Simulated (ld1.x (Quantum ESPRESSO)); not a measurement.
## francium (Fr): TM semilocal pseudisation with LDA (PZ), scalar-relativistic reference atom.

francium (Fr), norm-conserving Troullier–Martins (semilocal form), made with ld1.x (Quantum ESPRESSO) 7.5 (LDA (PZ), scalar-relativistic). Core [Rn], reference 6d0.5 7s0.5 7p0. Waves: 7s (bound): rc 4.20 bohr; 6d (bound): rc 4.20 bohr; 5f channel at 0.05 Ry: rc 4.10 bohr; 7p (bound, empty): rc 3.75 bohr. Local part: the p channel. Core correction: a·sin(br)/r model core, default radius (core density twice the valence density).

All-electron outer shells of the reference configuration (LDA (PZ), scalar-relativistic, ld1.x):

```json
{"shell": "6s", "level (eV)": "-28.97", "outermost node (bohr)": "0.88", "outermost maximum (bohr)": "1.58"}
{"shell": "6p", "level (eV)": "-12.61", "outermost node (bohr)": "1.01", "outermost maximum (bohr)": "1.93"}
{"shell": "7s", "level (eV)": "-2.50", "outermost node (bohr)": "2.11", "outermost maximum (bohr)": "4.47"}
{"shell": "7p", "level (eV)": "-0.84", "outermost node (bohr)": "2.80", "outermost maximum (bohr)": "7.00"}
{"shell": "6d", "level (eV)": "-0.51", "outermost node (bohr)": "1.29", "outermost maximum (bohr)": "4.20"}
```

Calculated quality:

* Cutoffs needed: 6 Ry and 6 Ry (the cutoffs (Ry, on a coarse ladder) from which the occupation-weighted sum of valence levels, in a spherical-Bessel basis at the reference potential, stays within 10 and 1 mRy of its value at 400 Ry)
* Ghost test: no extra level below or beside the all-electron valence levels (s, d, f, p tested); the semilocal form is local in each channel, so this says nothing of the separable form that plane-wave codes build from it (spherical-Bessel basis up to 400 Ry, 20 bohr box)
* Configuration tests: 1 of 6 tests not solved or not reliable; not counted: 6d0 7s0 7p1 (solver errors, printed error -2.5 eV)

Generation and tests took about 1.9 s on one core of a shared server CPU.
